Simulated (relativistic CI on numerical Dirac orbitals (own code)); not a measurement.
Computed by Dirac-Coulomb-Breit CI, KLI orbitals optimised for each configuration, QED by a radiative potential, unscaled Slater integrals (own radial code, finite nucleus).

The strongest absorption lines from the ground level of an ion, among the configurations computed and to levels below about 307 eV (vacuum wavelength in nm, gf): 4.6196 (7.3), 4.8626 (0.074), 5.0101 (0.07), 5.8845 (0.68).

Q: Which ion is it?
A. Rg³⁹⁺
B. Rg³⁷⁺
C. Rg⁴¹⁺
D. Fl⁴²⁺

A: A. Rg³⁹⁺ has 72 electrons and the ground level 5s²5p⁶5d⁴ ³P0; the strongest line goes to 5s²5p⁶5d³5f ³D°1. The pattern of lines fixes the number of electrons, and along that sequence the line energies rise steadily with the charge (about as its square where n changes within one kind of shell, about linearly where n is kept but much faster in heavy ions where fine structure, which grows about as Z⁴, sets the gap, and irregularly where shells cross), which fixes Z. Configurations outside the model, such as inner-shell arrays, can give stronger lines. At this charge energies of transitions that change n are usually good to better than 1 %, and those within a shell (Δn = 0) to a few per cent. Terms inside the open d or f shell come out 10 to 20 % too wide with unscaled integrals.

LS names give the leading component of a level, which can be under half, so a name can repeat, a term be missing and a line seem to break the LS rules.

The run behind this took 3.6 s of wall time on one thread of Arm Neoverse N1. The host was shared with other jobs, which can slow a run.
